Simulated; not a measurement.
Isolated molecules relaxed with PBE0-D4/def2-TZVP; ΔE leaves out vibrations. CBS: MP2 limit from def2 TZ/QZ plus the TZ coupled-cluster correction, frozen cores. DFT in def2-TZVPP. HSE06 is defined as in plane-wave codes.

`BB1CC1` → `BC(B)=C`  (isomerisation)

Question: Is it downhill or uphill in electronic energy at CCSD(T)/CBS, and by how much? (Best estimate.)

Answer: The calculation gave: Downhill: ΔE = -9.4 kcal/mol.

Question: What do these levels give: BHLYP-D4, B2PLYP, r2SCANh, HSE06, CCSD/def2-SVP, CCSD(T)/def2-SVP? (Estimate.)

Answer: the program gave: BHLYP-D4 -10.6, B2PLYP -9.1, r2SCANh -1.6, HSE06 -1.3, CCSD/def2-SVP -10.2, CCSD(T)/def2-SVP -10.5 kcal/mol.

Largest T1 diagnostic among the species: 0.014.

From BLYP to BHLYP (50 % exact exchange), in def2-TZVPP and without D4, ΔE moves by −3.3 kcal/mol. In def2-TZVPP, CCSD(T) changes the Hartree–Fock value by +7.7 kcal/mol (the triples alone add +0.1 kcal/mol) and MP2 changes it by +8.4 kcal/mol.

Wall-clock times of runs on species here (10 atoms): PBE0-D4/def2-TZVPP single point (2 runs), 1.8 to 2.3 s each; PBE0-D4/def2-TZVP vibrational analysis (2 runs), 78 s to 1.7 min each. They ran on 2 threads of AMD EPYC 7B13 or AMD EPYC 9B14. The hosts were shared with other jobs. The program was a development build.
